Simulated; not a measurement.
The numbers below are computed, except where a source is named.
Question: Species: the astatine ion At11+. Configuration: [Xe] 4f14 5d6. Code: a radial shooting solver on a logarithmic mesh with Libxc functionals. Model: scalar-relativistic Kohn-Sham, r2SCAN, spin-polarised, spherical densities, finite nucleus; open shells are filled with parallel spins first (spin-orbit coupling, left out, can overturn this in heavy ions); meta-GGA in the generalised Kohn-Sham scheme; Fermi nuclear charge, rms radius 5.5391 fm. Some entries of the table are withheld. Estimate them.

orbital,occ.,eigenvalue (eV),r(max) (bohr)
1s down,1,-96158.91,0.009300
1s up,1,-96158.90,0.009300
2s up,1,-17618.26,0.05431
2s down,1,-17617.25,0.05431
2p up,3,-15014.04,0.04555
2p down,3,-15013.22,0.04555
3s up,1,-4450.403,0.1531
3s down,1,-4450.221,0.1531
3p up,3,-3708.548,0.1540
3p down,3,-3708.288,0.1540
3d up,5,-2984.213,0.1258
3d down,5,-2983.573,0.1258
4s up,1,-1195.119,0.3432
4s down,1,-1194.342,0.3433
4p up,3,-950.8794,0.3631
4p down,3,-950.2251,0.3632
4d up,5,-677.3896,0.3679
4d down,5,-676.5712,0.3681
4f up,7,-378.6821,0.3276
4f down,7,-377.6525,0.3277
5s up,1,-367.1008,0.7332
5s down,1,-362.5881,0.7298
5p up,3,(1),0.8092
5p down,3,(2),0.8055
5d up,5,-208.7110,(3)
5d down,1,-202.8872,(4)

Answer: 
(1) 5p up eigenvalue (eV): -294.2141
(2) 5p down eigenvalue (eV): -288.8898
(3) 5d up r(max) (bohr): 0.9225
(4) 5d down r(max) (bohr): 0.9183

Cost: the run behind this took 0.23 s (wall time) on one thread (processor not recorded).
